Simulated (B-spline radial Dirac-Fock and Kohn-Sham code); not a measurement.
X-ray scattering factor of Al⁺

System: aluminum as Al⁺, 1s2 2s2 2p6 3s2, inside a Watson sphere of charge -1 and radius 2.4 Å (a model of the Madelung potential; inside it an electron's potential energy is raised by 6.0 eV).

These are calculated numbers from a radial atomic solver; the model is configuration-average Dirac-Fock orbitals. f₀ is the Fourier transform of the spherical electron density, S the Waller-Hartree incoherent function, and s = sin θ/λ. The electron scattering factor follows from the Mott-Bethe formula f_e = 0.023934 Å⁻¹·(Z − f₀)/s².

```csv
s (Å⁻¹),f₀,S,f_e (Å)
0,12.000,0.000,–
0.08,11.275,1.148,6.453
0.1,10.938,1.577,4.936
0.12,10.580,1.970,4.023
0.15,10.040,2.466,3.149
0.19,9.369,2.989,2.408
0.23,8.777,3.447,1.911
0.29,8.010,4.139,1.420
0.36,7.204,4.972,1.070
0.45,6.214,5.997,0.802
0.56,5.083,7.100,0.604
0.69,3.956,8.149,0.455
0.86,2.896,9.120,0.327
1.07,2.123,9.848,0.227
1.33,1.648,10.361,0.154
1.66,1.370,10.767,0.101
2.06,1.169,11.126,0.067
2.56,0.955,11.453,0.044
3.19,0.716,11.711,0.029
3.96,0.489,11.871,0.019
4.92,0.302,11.952,0.013
6.12,0.170,11.985,0.008
7.6,0.089,11.996,0.005
```

f₀ starts at the number of electrons, 12, and has fallen to half at s ≈ 0.47 Å⁻¹. The sum of ⟨r²⟩ over the electrons is 17.43 bohr². For an ion f_e diverges as s goes to zero, because of the net charge.
